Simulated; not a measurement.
Zn4+, configuration [Ne] 3s2 3p5.5 3d8 4d0.5 (fractional occupations, a model configuration).

Method: Dirac Kohn-Sham, LDA (Slater exchange, Perdew-Wang correlation), spin-unpolarised, spherical densities, point nucleus; open shells fill j = l - 1/2 first; computed with a radial shooting solver on a logarithmic mesh with Libxc functionals.

Energy parts (Ry):
part                       energy
total                 -3572.50749
kinetic                3638.01824
electron-nucleus      -8486.08384
Hartree                1408.31449
exchange-correlation   -132.75638

Orbitals (lengths in bohr, moments of r in powers of bohr):
| orbital | occ. | eigenvalue (Ry) | <r^4> |
|---|---|---|---|
| 1s1/2 | 2 | -704.3168 | 0.00002998 |
| 2s1/2 | 2 | -90.61024 | 0.006360 |
| 2p1/2 | 2 | -80.57450 | 0.004522 |
| 2p3/2 | 4 | -78.82254 | 0.004790 |
| 3s1/2 | 2 | -14.81457 | 0.4275 |
| 3p1/2 | 2 | -11.60134 | 0.5207 |
| 3p3/2 | 3.5 | -11.36267 | 0.5496 |
| 3d3/2 | 4 | -5.94081 | 1.076 |
| 3d5/2 | 4 | -5.90792 | 1.095 |
| 4d3/2 | 0.5 | -2.00460 | 98.67 |
| 4d5/2 | 0 | -2.00100 | 99.43 |

The highest occupied level is 4d3/2 at -27.274 eV. The density falls to 0.001 e/bohr^3 at r = 3.35 bohr. Summed over all electrons, <r^2> = 14.25 bohr^2, which gives a Langevin (diamagnetic) susceptibility term of -11.3 x 10^-6 cm^3/mol.

Cost: the calculation behind this needed 0.14 s of wall time on one thread of Arm Neoverse N1. The host was shared, so the time is rough.
